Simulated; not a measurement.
Reactions of `O[SiH2]BO[SiH3]`.

Isolated molecules relaxed with PBE0-D4/def2-TZVP; ΔE leaves out vibrations. CBS: MP2 limit from def2 TZ/QZ plus the TZ coupled-cluster correction, frozen cores. This one scheme is used for every species. For Ge outer-core shells are correlated without core-valence functions, which leaves a few kJ/mol of doubt a bond. Scalar relativity is left out up to krypton. One conformer a species, not always the lowest. Close contacts that the SMILES don't draw, and that count in the energies: H···B 1.34 Å in `BB[SiH2]O`.

| reaction | CCSD(T)/CBS(def2) (kJ/mol) |
| --- | --- |
| `O[SiH2]BO[SiH3]` + CH₄ → `C[SiH2]BO[SiH3]` + H₂O | ? |
| `O[SiH2]BO[SiH3]` + `NC#[C][GeH3]` → `O[SiH2]C#[C][GeH3]` + `NBO[SiH3]` | -257 |
| `O[SiH2]BO[SiH3]` + `CBCF` → `FBO[SiH3]` + `CBC[SiH2]O` | -308 |
| `O[SiH2]BO[SiH3]` + H₂ → `[SiH3]BO[SiH3]` + H₂O | 55 |
| `O[SiH2]BO[SiH3]` → `OB([SiH3])O[SiH3]` | -67 |
| `O[SiH2]BO[SiH3]` + `CO[SiH2]S` → `CO[SiH2]S[SiH2]O` + `BO[SiH3]` | ? |
| `O[SiH2]BO[SiH3]` + `C=CF` → `[SiH3]BO[SiH3]` + `O/C=C\F` | 151 |
| `O[SiH2]BO[SiH3]` → `OBO[SiH2][SiH3]` | -85 |
| `O[SiH2]BO[SiH3]` + `CO[SiH](O)O[SiH3]` → `[SiH3]OBO[SiH3]` + `CO[SiH](O)[SiH2]O` | -15 |
| `O[SiH2]BO[SiH3]` + BH₃ → `BB[SiH2]O` + `O[SiH3]` | ? |

Task: Fill in the missing values. (Estimate.)

Result: Computed: `O[SiH2]BO[SiH3]` + CH₄ → `C[SiH2]BO[SiH3]` + H₂O: +86.5 kJ/mol; `O[SiH2]BO[SiH3]` + `CO[SiH2]S` → `CO[SiH2]S[SiH2]O` + `BO[SiH3]`: -122.0 kJ/mol; `O[SiH2]BO[SiH3]` + BH₃ → `BB[SiH2]O` + `O[SiH3]`: +95.8 kJ/mol.

Largest T1 diagnostic: 0.014, for `[SiH3]BO[SiH3]`.

Wall times of runs on species here (2 to 14 atoms): PBE0-D4/def2-TZVP relaxation (25 runs), 0.15 s to 2.4 min each on 2 to 4 threads, plus one NVIDIA H100 GPU for 4 of the runs; PBE0-D4/def2-TZVP vibrational analysis (19 runs), 0.15 s to 3.1 min each on 2 to 4 threads, plus one NVIDIA H100 GPU for one of the runs. They ran on various AMD EPYC, Arm Neoverse and Intel Xeon processors (where recorded). Some hosts and some GPUs were shared, and the program was a development build.
